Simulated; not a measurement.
Values are calculated unless marked as measured or tabulated.
Effect of the nuclear size on neutral berkelium, [Rn] 5f9 7s2. Level of theory: Dirac Kohn-Sham, PBE, spin-unpolarised, spherical densities, finite nucleus; open shells fill j = l - 1/2 first; Fermi nuclear charge, rms radius 5.82 fm (a radial shooting solver on a logarithmic mesh with Libxc functionals). The rms radius is varied about that value; shifts are against it.

rms radius (fm)  total energy shift (eV)  density at nucleus (e/bohr^3)  1s1/2 shift (meV)  2s1/2 shift (meV)  6s1/2 shift (meV)  6p1/2 shift (meV)  7s1/2 shift (meV)  5f7/2 shift (meV)  7p1/2 (empty) shift (meV)
4.6581                              -217                       1.09e+07             -82800             -14700              -47.4              0.576              -2.11               6.86                       1.50
5.4722                             -66.3                       9.83e+06             -25200              -4490              -14.4              0.171             -0.643               2.09                      0.457
5.8153                                 0                      9.453e+06              0.000              0.000              0.000              0.000              0.000              0.000                      0.000
6.2573                              87.5                      9.018e+06              33300               5930               19.0             -0.221              0.848              -2.76                     -0.603
7.2168                               285                      8.224e+06             109000              19300               62.0             -0.697               2.76              -9.00                      -1.96

Slopes of the eigenvalues against <r^2> in GHz/fm^2, as finite differences over the two radii next to the reference (eigenvalue slopes, not the field-shift constants of lines): 1s1/2 1540000, 2s1/2 274000, 6s1/2 879, 6p1/2 -10.3, 7s1/2 39.2, 5f7/2 -127, 7p1/2 (empty) -27.8.

Time and hardware: 5 timed runs behind this needed 0.21 s of wall time each, on one thread (processor not recorded).
